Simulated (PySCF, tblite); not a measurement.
Isomers of C7H16NP, one GFN2-xTB conformer each. Single-point energies are computed at PBE0/pcSseg-1 (PySCF, gas phase, no added dispersion term), electronic only.

```tsv
SMILES	GFN2-xTB relative energy (kcal/mol)
C=CCP(CCC)NC	0.0
C=CP(CC)N(C)CC	0.3
C=CCP(C)CN(C)C	9.8
```

Conformers: `[CH2:1]=[CH:2][CH2:3][P:4]([CH2:5][CH2:6][CH3:7])[NH:8][CH3:9]` with C1–C2–C3–P4 108°, C2–C3–P4–C5 -174°, C3–P4–C5–C6 -80°, P4–C5–C6–C7 -175°, C3–P4–N8–C9 173°; `[CH2:1]=[CH:2][P:3]([CH2:4][CH3:5])[N:6]([CH3:7])[CH2:8][CH3:9]` with C1–C2–P3–C4 -150°, C2–P3–C4–C5 170°, C2–P3–N6–C7 -31°, P3–N6–C8–C9 -85°; `[CH2:1]=[CH:2][CH2:3][P:4]([CH3:5])[CH2:6][N:7]([CH3:8])[CH3:9]` with C1–C2–C3–P4 -114°, C2–C3–P4–C5 167°, C3–P4–C6–N7 163°, P4–C6–N7–C8 68°.

Question: What does PBE0/pcSseg-1 give for the same structures?

Answer: 
```json
{"SMILES": "C=CCP(CCC)NC", "PBE0/pcSseg-1 E (Eh)": "-671.86401", "PBE0/pcSseg-1 (kcal/mol)": "0.0", "GFN2-xTB (kcal/mol)": "0.0", "point group": "C1"}
{"SMILES": "C=CP(CC)N(C)CC", "PBE0/pcSseg-1 E (Eh)": "-671.85956", "PBE0/pcSseg-1 (kcal/mol)": "2.8", "GFN2-xTB (kcal/mol)": "0.3", "point group": "C1"}
{"SMILES": "C=CCP(C)CN(C)C", "PBE0/pcSseg-1 E (Eh)": "-671.84874", "PBE0/pcSseg-1 (kcal/mol)": "9.6", "GFN2-xTB (kcal/mol)": "9.8", "point group": "C1"}
```

Both levels put the same isomer lowest; measured from each level's own lowest isomer, the values differ by up to 2.5 kcal/mol (C=CP(CC)N(C)CC: 0.3 against 2.8). As drawn, the lowest has an N–H bond, which the highest lacks.

Question: Which frontier levels, dipoles and rotational constants go with these structures?

Answer: 
```csv
SMILES,"HOMO (eV, PBE0/pcSseg-1)",LUMO (eV),dipole (D),"A, B, C (MHz)"
C=CCP(CCC)NC,-5.69,0.15,0.45,"1791, 770.4, 583.9"
C=CP(CC)N(C)CC,-6.10,-0.20,1.36,"1570, 1143, 832.8"
C=CCP(C)CN(C)C,-6.12,0.28,1.09,"1843, 833.9, 685.6"
```

Question: What happens when harmonic zero-point energies from GFN2-xTB frequencies are added?

Answer: 
| SMILES | ZPE (kcal/mol) | electronic (kcal/mol) | with ZPE (kcal/mol) |
| --- | --- | --- | --- |
| C=CCP(CCC)NC | 135.6 | 0.0 | 0.0 |
| C=CP(CC)N(C)CC | 135.3 | 2.8 | 2.4 |
| C=CCP(C)CN(C)C | 134.5 | 9.6 | 8.5 |

The zero-point energies span 1.1 kcal/mol. The order is unchanged.

Question: As an exercise, what shares would exp(−E/RT) give at 298.15 K from these electronic energies alone (no entropy, no degeneracies)?

Answer: RT = 0.592 kcal/mol: C=CCP(CCC)NC 99.1 %, C=CP(CC)N(C)CC 0.9 %, C=CCP(C)CN(C)C under 0.1 %.

Wall-clock times with 25 atoms in the input, where recorded: PBE0/pcSseg-1 NMR shielding in PySCF (3 runs), 67 to 99 s each. They ran on one thread of Arm Neoverse V1 (where recorded). Each time covers all that its run computed. Some hosts were shared with other jobs.
